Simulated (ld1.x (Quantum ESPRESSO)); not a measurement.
**PBE TM dataset for Si (Z = 14), scalar-relativistic all-electron reference.**

- Element: Si
- Generator: ld1.x (Quantum ESPRESSO) 7.5
- Type: norm-conserving Troullier–Martins (Kleinman–Bylander form)
- Functional: PBE
- Relativity: scalar-relativistic
- Frozen core: [He]
- Valence charge: 12
- Reference configuration: 2s2 2p6 3s2 3p2
- Partial waves: 2s (bound): rc 0.45 bohr; 2p (bound): rc 0.95 bohr
- Local potential: all-electron potential smoothed inside 0.85 bohr (lloc = -1)
- Core correction: a·sin(br)/r model core inside 0.45 bohr

Occupied shells without a wave of their own: 3p, 3s. They enter only through the test configuration that unscreens the potential, and ld1.x also counts them in the model core charge.

All-electron outer shells of the reference configuration (PBE, scalar-relativistic, ld1.x):

```csv
shell,level (eV),outermost node (bohr),outermost maximum (bohr)
1s,-1785.94,–,0.07
2s,-139.50,0.15,0.45
2p,-95.56,–,0.39
3s,-10.81,0.72,1.80
3p,-4.08,0.72,2.17
```

Task: Does the generator finish with these settings?

Result: Yes, a potential is produced.

Task: Does the potential have ghost states?

Result: Ghost state, extra bound levels that the all-electron valence spectrum of the same l lacks: s at -860.4 eV. A true bound ghost makes a file unfit for plane-wave use.

Task: Tests: 2s2 2p6 3s2 3p1; 2s2 2p6 3s2 3p0; 2s2 2p6 3s1 3p0; 2s2 2p6 3s0 3p4; 2s2 2p6 3s1 3p3; 2s2 2p5 3s2 3p2; 2s2 2p6 3s2 3p1.5. Which has the largest error in its energy relative to the reference configuration, and how large is it?

Result: 2s2 2p6 3s0 3p4, with +584 meV (all-electron minus pseudo) on +13.78 eV.

ld1.x takes every shell without a wave as core, so the model core holds the 3p, 3s electrons as well and exchange and correlation see them twice. This cancels in the reference configuration, but the file is broken for other ones, and its errors say nothing about a proper core correction.

Run time: the calculation behind this took 1.6 s of wall time on one thread (processor not recorded).
